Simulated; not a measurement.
Consider the cleavage of the Sb–Si bond: `F[SiH2][SbH2]` + `CCN` → `CC[NH][SbH2]` + `F[SiH3]`.

Program: an electronic-structure code. Geometries: PBE0-D4/def2-TZVP. ΔE: electronic, gas phase. CCSD(T)/CBS is the MP2 limit (def2-TZVPP, def2-QZVPP) plus CCSD(T) − MP2 in def2-TZVPP, frozen cores. This one scheme is used for every species. Functionals use def2-TZVPP. B3LYP here is the variant with VWN-RPA as its local correlation; programs differ in this. def2 core potentials past Kr. For Sb outer-core shells are correlated without core-valence functions, which leaves a few kJ/mol of doubt a bond. Each species was taken in one conformer, which may not be the lowest.

Question: Is it downhill or uphill in electronic energy at CCSD(T)/CBS, and by how much? (An estimate is asked.)

Answer: The calculation gave: Uphill: ΔE = +0.45 eV.

Question: What do these levels give: PBE-D4, B3LYP-D4, ωB97X-V, PBE, r2SCAN, PBE0, MP2/def2-TZVPP, SCS-MP2/def2-TZVPP, CCSD(T)/def2-TZVPP, SCS-MP2/def2-QZVPP, HF/CBS(def2), CCSD/CBS(def2)? (Estimate.)

Answer: Computed: PBE-D4 0.58, B3LYP-D4 0.47, ωB97X-V 0.46, PBE 0.61, r2SCAN 0.54, PBE0 0.62, MP2/def2-TZVPP 0.38, SCS-MP2/def2-TZVPP 0.34, CCSD(T)/def2-TZVPP 0.41, SCS-MP2/def2-QZVPP 0.35, HF/CBS(def2) 0.42, CCSD/CBS(def2) 0.46 eV.

Largest T1 diagnostic among the species: 0.013.

The D4 term adds −0.04 eV with B3LYP and −0.02 eV with PBE0; it sums over pairs of atoms, weighted by their polarisabilities, and B3LYP, whose exchange is more repulsive, gets the larger term.

Wall-clock times of runs on species here (5 to 12 atoms): PBE-D4/def2-TZVPP single point (4 runs), 0.65 to 2.9 s each on 2 to 4 threads; wB97X-V/def2-TZVPP single point (4 runs), 2 to 9 s each on 2 to 4 threads; MP2/def2-QZVPP single point (3 runs), 8.5 to 28 s each on 2 to 4 threads; PBE0-D4/def2-TZVP vibrational analysis (3 runs), 7.5 to 88 s each on 2 threads. The processor was Arm Neoverse V1 (where recorded). Some hosts were shared, so the times are rough. The program was a development build.
